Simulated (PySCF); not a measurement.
C₂H₄O, charge +1, doublet, geometry from GFN2-xTB (a state made from the parent by changing its charge; the spin is typed, not shown lowest); B3LYP/6-31G, COSMO(dimethylsulfoxide) in PySCF.

The PySCF input:
```python
from pyscf import gto, scf, dft, solvent

mol = gto.Mole()
mol.atom = '''
    C    -1.151109    0.239213   -0.185845
    C     0.278001    0.186596    0.161568
    O     1.162417   -0.562934    0.035667
    H    -1.355936    1.078802   -0.859213
    H    -1.770678    0.393133    0.703928
    H    -1.418440   -0.709643   -0.672822
    H     0.484369    1.186324    0.688430
'''
mol.basis = '6-31g'
mol.charge = 1
mol.spin = 1
mol.verbose = 4
mol.build()

mf = dft.UKS(mol)
mf.xc = 'b3lyp'
mf = mf.PCM()
mf.with_solvent.method = 'COSMO'
mf.with_solvent.eps = 46.826
mf.kernel()
mf.analyze()
```

The log (banner, timings and long lists left out):

```
PySCF version 2.14.0

[INPUT] verbose = 4
[INPUT] num. atoms = 7
[INPUT] num. electrons = 23
[INPUT] charge = 1
[INPUT] spin (= nelec alpha-beta = 2S) = 1
[INPUT] symmetry False subgroup None
[INPUT] Mole.unit = angstrom
[INPUT] Symbol           X                Y                Z      unit          X                Y                Z       unit  Magmom
[...]
nuclear repulsion = 70.4437788044369
number of shells = 23
number of NR pGTOs = 82
number of NR cGTOs = 35
basis = 6-31g
ecp = {}

******** <class 'pyscf.solvent._attach_solvent.PCMUKS'> ********
method = PCMUKS
initial guess = minao
damping factor = 0
level_shift factor = 0
DIIS = <class 'pyscf.scf.diis.CDIIS'>
diis_start_cycle = 1
diis_space = 8
diis_damp = 0
SCF conv_tol = 1e-09
SCF conv_tol_grad = None
SCF max_cycles = 50
direct_scf = True
direct_scf_tol = 1e-13
number electrons alpha = 12  beta = 11
XC library pyscf.dft.libxc version 7.1.2
    S. Lehtola, C. Steigemann, M. J. T. Oliveira, and M. A. L. Marques,  SoftwareX 7, 1–5 (2018)
XC functionals = b3lyp
    P. J. Stephens, F. J. Devlin, C. F. Chabalowski, and M. J. Frisch,  J. Phys. Chem. 98, 11623 (1994)
radial grids:
    Treutler-Ahlrichs [JCP 102, 346 (1995); DOI:10.1063/1.469408] (M4) radial grids

becke partition: Becke, JCP 88, 2547 (1988); DOI:10.1063/1.454033
pruning grids: <function nwchem_prune>
grids dens level: 3
symmetrized grids: False
atomic radii adjust function: <function treutler_atomic_radii_adjust>
small_rho_cutoff = 0
******** <class 'pyscf.solvent.pcm.PCM'> (In testing) ********

WARN: PCM is an experimental feature. It is still in testing.
Features and APIs may be changed in the future.

lebedev_order = 29 (302 grids per sphere)
eps = 46.826
frozen = False
Set gradient conv threshold to 3.16228e-05
tot grids = 81552
PCM E_diel = -0.000207924675176925
Solvent Energy = -0.000207924675176925
init E= -154.090287102307

PCM E_diel = -0.128773676474871
Solvent Energy = -0.128773676474871
cycle= 1 E= -153.420886869305  delta_E= 0.669  |g|= 0.421  |ddm|=  1.7
PCM E_diel = -0.10800764904546
Solvent Energy = -0.10800764904546
cycle= 2 E= -153.107878771029  delta_E= 0.313  |g|= 0.99  |ddm|= 0.911
PCM E_diel = -0.11161911136034
Solvent Energy = -0.11161911136034
cycle= 3 E= -153.507684636278  delta_E= -0.4  |g|= 0.0677  |ddm|= 0.64
PCM E_diel = -0.110604769263362
Solvent Energy = -0.110604769263362
cycle= 4 E= -153.509839121191  delta_E= -0.00215  |g|= 0.0473  |ddm|= 0.0929
PCM E_diel = -0.111132759146905
Solvent Energy = -0.111132759146905
cycle= 5 E= -153.510960042509  delta_E= -0.00112  |g|= 0.0104  |ddm|= 0.0416
PCM E_diel = -0.111141486157172
Solvent Energy = -0.111141486157172
cycle= 6 E= -153.511049416938  delta_E= -8.94e-05  |g|= 0.00454  |ddm|= 0.0164
PCM E_diel = -0.111164294003864
Solvent Energy = -0.111164294003864
cycle= 7 E= -153.511071135717  delta_E= -2.17e-05  |g|= 0.000801  |ddm|= 0.00907
PCM E_diel = -0.111166453654478
Solvent Energy = -0.111166453654478
cycle= 8 E= -153.511072475471  delta_E= -1.34e-06  |g|= 0.000262  |ddm|= 0.00245
PCM E_diel = -0.111161447064245
Solvent Energy = -0.111161447064245
cycle= 9 E= -153.511072591152  delta_E= -1.16e-07  |g|= 5.03e-05  |ddm|= 0.000603
PCM E_diel = -0.111161982710815
Solvent Energy = -0.111161982710815
cycle= 10 E= -153.511072599524  delta_E= -8.37e-09  |g|= 2.01e-05  |ddm|= 0.000193
PCM E_diel = -0.111161614950465
Solvent Energy = -0.111161614950465
cycle= 11 E= -153.511072599984  delta_E= -4.6e-10  |g|= 6.61e-06  |ddm|= 5.35e-05
PCM E_diel = -0.111162033036378
Solvent Energy = -0.111162033036378
Extra cycle  E= -153.511072599946  delta_E= 3.79e-11  |g|= 1.29e-05  |ddm|= 1.28e-05
converged SCF energy = -153.511072599946  <S^2> = 0.7567056  2S+1 = 2.0066944
**** SCF Summaries ****
Total Energy =                        -153.511072599946033
Nuclear Repulsion Energy =              70.443778804436889
One-electron Energy =                 -339.645460617637696
Two-electron Energy =                  115.801771246291153
Two-electron Coulomb Energy =          136.345548037541704
DFT Exchange-Correlation Energy =      -20.543776791250547
**** MO energy ****
                             alpha | beta                alpha | beta
[...]
To work with the spin densities directly, `use mulliken_meta_spin()` only printing them here.

 ** Mulliken spin pop alpha/beta on meta-lowdin orthogonal AOs **
 ** Mulliken Spin Density (per AO)  **
spin_pop of  0 C 1s       -0.00000
spin_pop of  0 C 2s        0.00972
spin_pop of  0 C 3s        0.00008
spin_pop of  0 C 2px       0.10681
spin_pop of  0 C 2py       0.00396
spin_pop of  0 C 2pz       0.01632
spin_pop of  0 C 3px       0.00070
spin_pop of  0 C 3py       0.00013
spin_pop of  0 C 3pz       0.00010
spin_pop of  1 C 1s       -0.00000
spin_pop of  1 C 2s       -0.02011
spin_pop of  1 C 3s        0.00019
spin_pop of  1 C 2px       0.00622
spin_pop of  1 C 2py       0.00157
spin_pop of  1 C 2pz      -0.01998
spin_pop of  1 C 3px       0.00099
spin_pop of  1 C 3py       0.00066
spin_pop of  1 C 3pz       0.00056
spin_pop of  2 O 1s       -0.00000
spin_pop of  2 O 2s        0.00976
spin_pop of  2 O 3s       -0.00030
spin_pop of  2 O 2px       0.20518
spin_pop of  2 O 2py       0.29940
spin_pop of  2 O 2pz       0.16877
spin_pop of  2 O 3px       0.00115
spin_pop of  2 O 3py       0.00141
spin_pop of  2 O 3pz       0.00089
spin_pop of  3 H 1s       -0.00640
spin_pop of  3 H 2s        0.00002
spin_pop of  4 H 1s       -0.00662
spin_pop of  4 H 2s        0.00002
spin_pop of  5 H 1s        0.02132
spin_pop of  5 H 2s        0.00003
spin_pop of  6 H 1s        0.19535
spin_pop of  6 H 2s        0.00212
 ** Mulliken Spin Density (per atom)  **
spin density of  0 C =      0.13781
spin density of  1 C =     -0.02989
spin density of  2 O =      0.68626
spin density of  3 H =     -0.00639
spin density of  4 H =     -0.00660
spin density of  5 H =      0.02135
spin density of  6 H =      0.19747
 ** Mulliken pop alpha/beta on meta-lowdin orthogonal AOs **
 ** Mulliken pop       alpha | beta **
[...]
In total            12.00000 | 11.00000
 ** Mulliken atomic charges   ( Nelec_alpha | Nelec_beta ) **
charge of  0C =     -0.30220  (     3.22001      3.08220 )
charge of  1C =      0.34840  (     2.81085      2.84075 )
charge of  2O =      0.04643  (     4.31991      3.63366 )
charge of  3H =      0.21139  (     0.39111      0.39750 )
charge of  4H =      0.21002  (     0.39169      0.39829 )
charge of  5H =      0.19140  (     0.41498      0.39363 )
charge of  6H =      0.29457  (     0.45145      0.25398 )

WARN: System has nonzero charge 1; the dipole moment is origin-dependent.
Location of origin: [0. 0. 0.]

Dipole moment(X, Y, Z, Debye): -1.75833,  2.51027,  0.71646
```
